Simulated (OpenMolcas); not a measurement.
Ti3+ with 6 ligands (cyanide (C-bound)) in trigonal prismatic coordination (D3h), a polar angle of 55.5° against the regular 49.1°. A charge of +0.5 e stands 2.8 Å behind each ligand. Ligand basis ANO-RCC-VDZP.

```json
{
  "Program": "OpenMolcas 26.06",
  "Method": "CASSCF",
  "Basis": "ANO-RCC-VDZP [5s4p2d1f]",
  "Scalar Hamiltonian": "DKH2, point nucleus",
  "Active space": "1 electron in 5 orbitals (3d)",
  "State averaging": "2S+1 = 2 even, 5 roots",
  "Spin-orbit coupling": "state interaction with AMFI integrals over the reference wave functions"
}
```

All ligands move together. At R = 1.95 Å the first state of the same spin is 4912 cm-1, and at R = 2.05 Å it is 3987 cm-1.

**Question.** A third run gives 3394 cm-1. What distance was it run at?

**Answer.** With a power law R^-n the two known points give n = -ln(3987 / 4912) / ln(2.05 / 1.95) = 4.17. Then R = 1.95 × (4912 / 3394)^(1/4.17) = 2.131 Å. The run was at 2.13 Å, so the estimate is off by +0.001 Å.

Ligand-to-metal charge-transfer states are missing. No π* orbital is active, which lowers the field, and the bond length is a model value, so 10Dq can be off either way by tens of per cent, and charge-transfer states below the high d-d states are missing. The least metal-like active orbital is 67 % on the metal (Löwdin) and no ligand orbital is active, so the numbers are rough (holds for R = 1.95). The least metal-like active orbital is 77 % on the metal (Löwdin) and no ligand orbital is active, so the numbers are rough (holds for R = 2.05). The least metal-like active orbital is 82 % on the metal (Löwdin) and no ligand orbital is active, so the numbers are rough (holds for R = 2.13). No measured value stands beside these numbers; the geometry was imposed, not optimised, and the real ion may take another.

Run times: 3 timed runs behind this (inputs of 13 atoms) needed 94 s to 1.8 min of wall time each, on one thread of Arm Neoverse V1. Launch command: `OMP_NUM_THREADS=1 MOLCAS_MEM=2457 MOLCAS_PROJECT=a pymolcas a.inp > a.log`. The hosts were shared with other jobs.
